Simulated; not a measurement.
Program: an electronic-structure code.

Input:

```yaml
crystal:
  periodic: [false, false, false]
  atoms:
    - { symbol: Sn, position_ang: [-1.04054, -0.057706, -0.227918] }
    - { symbol: F, position_ang: [0.051824, 1.47357, 0.185857] }
    - { symbol: H, position_ang: [-0.314105, -0.746283, -1.597659] }
    - { symbol: H, position_ang: [-0.962607, -1.02867, 1.16086] }
    - { symbol: H, position_ang: [-2.577543, 0.598591, -0.523556] }
    - { symbol: H, position_ang: [2.228006, 0.198333, 0.497922] }
    - { symbol: H, position_ang: [2.614866, -0.437736, 0.504593] }
basis:
  gaussian: { orbitals: def2-TZVP }
hamiltonian:
  xc: r2scanh
  dispersion: d4
neb:
  order_check: false
  images: 5
  f_tol: 0.05
  max_iterations: 8
  initial_path: linear
  final_atoms:
    - { symbol: Sn, position_ang: [-1.04054, -0.057706, -0.227918] }
    - { symbol: F, position_ang: [0.051824, 1.47357, 0.185857] }
    - { symbol: H, position_ang: [-0.314105, -0.746283, -1.597659] }
    - { symbol: H, position_ang: [-0.962607, -1.02867, 1.16086] }
    - { symbol: H, position_ang: [-2.577543, 0.598591, -0.523556] }
    - { symbol: H, position_ang: [2.228006, 0.198333, 0.497922] }
    - { symbol: H, position_ang: [2.614866, -0.437736, 0.504593] }
```

Launched with:

```bash
$ dft run input.yaml --threads 4 --pin off --max-ram 5120MiB --backend cpu --events-out ev --progress --plain --runs-dir out
```

Task: What happens when this is run?

Result: The program refused the input.

```
Error: invalid value for `neb.final_atoms`: is identical to crystal.atoms — the two endpoints must differ for a path to exist
```

Timing: the r2SCANh-D4/def2-TZVP path search behind this (7 atoms in its input) lasted 0.04 s of wall time on 4 threads of Arm Neoverse N1. The host was shared, and the program was a development build.
